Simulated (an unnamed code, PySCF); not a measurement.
In(H)2(Cl)(HOMe) (CH6ClInO), SMILES CO.[Cl][InH2] (of its parts, which are bonded in the computed structure), neutral, multiplicity 1. Atoms are numbered in the order given.

```xyz
10

In     0.7249    -0.2117    -0.2632
H      2.0920     0.7726     0.0503
H      0.2588    -1.2724    -1.5343
Cl    -0.5116    -0.6963     1.7779
C     -2.0658     1.2368    -1.3748
O     -1.0506     1.3222    -0.3907
H     -2.4820     0.2186    -1.4504
H     -1.6185     1.5077    -2.3401
H     -2.8765     1.9484    -1.1545
H     -1.3979     1.0383     0.4777
```

Coordinates come from a PBE0-D3(BJ)/def2-SVP optimisation. The def2 effective core potentials stand for the cores of In; spin–orbit coupling is left out.

Vertical ionisation energy (IE) and electron affinity (EA) in eV. Rows of orbital energies are one-electron estimates. Where ΔSCF, EOM or ADC give a negative EA the extra electron is unbound and the value depends on the basis.

| level | IE | EA |
|---|---|---|
| −ε(HOMO), −ε(LUMO), M06-2X/def2-TZVP (PySCF) | 9.11 | 0.28 |
| −ε(HOMO), −ε(LUMO), PBE/def2-TZVP (PySCF) | 6.58 | 1.44 |
| ΔSCF, PBE0/def2-SVPD (unnamed code), final states of multiplicity 2 and 2 | 10.03 | -0.61 |
| ΔSCF, PBE/def2-SVPD (unnamed code), final states of multiplicity 2 and 2 | 9.62 | -0.51 |

Task: What vertical singlet–triplet gap does ΔSCF give with PBE0/def2-SVPD (unnamed code) and with PBE/def2-SVPD (unnamed code)? (An estimate is asked for; the answer gives what the named calculation found.)

Result: 5.60 and 5.20 eV (triplet above singlet where positive).
